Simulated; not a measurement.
C4H7BS. Total charge 0; spin multiplicity 1. The bonds changed during the relaxation, so this is another structure than the one it started from.

Cartesian coordinates in Å:
```
B -1.1548 -1.2919 0.7752
C -0.3557 -0.1823 -0.2945
C -0.8518 0.4150 0.8669
C -1.4641 0.0349 1.8863
S 1.3775 -0.4863 -0.4890
C 1.8642 1.0217 -1.3432
H -2.1849 -1.6531 0.2842
H -0.3459 -2.0303 1.2579
H -0.9064 0.0071 -1.2125
H -1.9383 0.2045 2.8297
H 1.7143 1.8990 -0.7124
H 2.9273 0.9231 -1.5674
H 1.3187 1.1384 -2.2812
```

Problem. Give the diagnostics of a CCSD(T)/def2-TZVPP run (frozen core). (An estimate is asked.)

Solution. Computed: T1 = 0.0119, largest single amplitude 0.022, largest double 0.033, (T) share of the correlation energy 4.9 %, 10 CCSD cycles. The RHF solution is stable towards an unrestricted one. T1 lies under the customary mark of 0.02 for closed shells.
